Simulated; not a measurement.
A set of 12 reactions (group exchange), with CCSD(T)/CBS values in kJ/mol:

| reaction | ΔE |
| --- | --- |
| `COC[SeH]` + `B1CO1` → `[SeH]C1BO1` + `COC` | 3.0 |
| `CC[SiH](N)[SiH3]` + `CCCCS` → `N[SiH]([SiH3])S` + `CCCCCC` | -78.2 |
| `CNBCl` + CH₃NH₂ → `CNBCN` + HCl | 99.0 |
| `BC[N](B)[AlH2]` + `BF` → `BCBF` + `B[NH][AlH2]` | -110.5 |
| `[SiH3]C1B[SiH2][SiH2]1` + `B1OCO1` → `[SiH3]B1OCO1` + `B1C[SiH2][SiH2]1` | 35.6 |
| `NB[S][GeH3]` + `BSC` → `BS[CH2][GeH3]` + `NBS` | 58.3 |
| `CC(C)(N)CN` + `[CH3][Ga]([F])[F]` → `C[CH2][Ga]([F])[F]` + `CC(N)CN` | 26.6 |
| `FC1([SeH])O[SiH2]1` + `NCBO` → `NCB(O)[SeH]` + `FC1O[SiH2]1` | -85.3 |
| `C[CH2][Zn][SH]` + `CCC(C)CC` → `C[CH2][Zn][CH2]C` + `CCC(C)S` | 139.2 |
| `C=C[SiH2][SiH2]F` + `C[SiH](O)O` → `O[SiH](O)C[SiH2]F` + `C=C[SiH3]` | -30.3 |
| `[F][GeH3]` + `CCOC(O)F` → `O[CH](F)[GeH2][F]` + `CCO` | 16.1 |
| `O[SiH](F)O[SiH2]F` + `CC(=O)O` → `O=C(O)C[SiH2]F` + `O[SiH](O)F` | 127.7 |

Isolated molecules relaxed with PBE0-D4/def2-TZVP; ΔE leaves out vibrations. CCSD(T)/CBS is the MP2 limit (def2-TZVPP, def2-QZVPP) plus CCSD(T) − MP2 in def2-TZVPP, frozen cores. This one scheme is used for every species. Functionals use def2-TZVPP. B3LYP here is the variant with VWN-RPA as its local correlation; programs differ in this. For Ga, Ge, Se outer-core shells are correlated without core-valence functions, which leaves a few kJ/mol of doubt a bond. Scalar relativity is left out up to krypton. One conformer a species, not always the lowest.

Q: Give the mean, mean absolute and largest difference (level minus CCSD(T)/CBS, kJ/mol) for: PBE0-D4, B3LYP-D4, ωB97X-V, B2PLYP, PBE, r2SCAN, MP2/def2-TZVPP, SCS-MP2/def2-TZVPP, CCSD/def2-TZVPP, HF/def2-QZVPP, MP2/def2-QZVPP, SCS-MP2/def2-QZVPP, HF/CBS(def2), MP2/CBS(def2). (An estimate is asked.)

A: The calculation gave: 
| level | mean | mean absolute | largest |
| --- | --- | --- | --- |
| PBE0-D4 | -0.2 | 3.7 | 8.8 |
| B3LYP-D4 | 0.8 | 3.4 | -5.4 |
| ωB97X-V | 0.9 | 2.7 | 8.7 |
| B2PLYP | 0.3 | 4.0 | -7.3 |
| PBE | -2.3 | 8.1 | -19.6 |
| r2SCAN | 0.0 | 4.1 | -9.2 |
| MP2/def2-TZVPP | 0.2 | 3.1 | -6.9 |
| SCS-MP2/def2-TZVPP | 0.8 | 2.9 | -5.4 |
| CCSD/def2-TZVPP | 0.1 | 1.8 | 5.9 |
| HF/def2-QZVPP | 5.1 | 9.9 | 26.3 |
| MP2/def2-QZVPP | 0.3 | 2.9 | 7.9 |
| SCS-MP2/def2-QZVPP | 0.9 | 2.6 | 5.9 |
| HF/CBS(def2) | 5.2 | 9.9 | 26.7 |
| MP2/CBS(def2) | 0.2 | 3.0 | 8.8 |

The largest T1 diagnostic in the set is 0.016, for `B1CO1` (customary mark 0.02).

CCSD(T)/CBS is a level of theory with its own doubt, and the functionals carry their triple-zeta basis error, so these figures describe this set and don't rank the functionals.

Wall-clock times of runs on species here (2 to 20 atoms): PBE0-D4/def2-TZVPP single point (48 runs), 0.2 to 22 s each on 2 to 4 threads, plus one NVIDIA H100 GPU for 7 of the runs; CCSD(T)/def2-QZVPP single point (4 runs), 0.95 to 15 s each on 2 threads, plus one NVIDIA H100 GPU for 2 of the runs; PBE0-D4/def2-TZVP relaxation (48 runs), 0.65 to 72 s each on 2 to 4 threads, plus one NVIDIA H100 GPU for 7 of the runs; PBE0-D4/def2-TZVP vibrational analysis (34 runs), 1.5 s to 7.7 min each on 2 to 4 threads, plus one NVIDIA H100 GPU for 2 of the runs. They ran on various AMD EPYC, Arm Neoverse and Intel Xeon processors (where recorded). Some hosts and some GPUs were shared, and the program was a development build.
